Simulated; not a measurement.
```yaml
crystal:
  periodic: [false, false, false]
  atoms:
    - {symbol: Cu, position_ang: [0.213969, 0.508936, 1.148362]}
    - {symbol: Cu, position_ang: [0.647454, 0.049359, -1.096300]}
    - {symbol: F, position_ang: [-0.861424, -0.558285, -0.052062]}
basis:
  gaussian: {orbitals: def2-TZVPD, fitting: {mean_field: cc-pVTZ-jkfit}}
total_charge: -1
magnetization: {spin_polarized: true, initial_magnetization: 0}
hamiltonian: {xc: {name: HSE06}}
scf: {omitted_lower_state_checks: [starts]}
```

```sh
$ dft run in.yaml --threads 4 --pin off --events-out ev --progress --plain --max-ram 3916MiB
```

Predict how the program answers.

The program refused the input.
```
Functional definition: HSE06
Error: [file] the basis set cc-pVTZ-JKFIT has no functions for Cu
```

Run time: the run behind this (3 atoms in its input) lasted 0.1 s of wall time on 4 threads of Arm Neoverse V1. The host was shared, so the time is rough. The program was a development build.
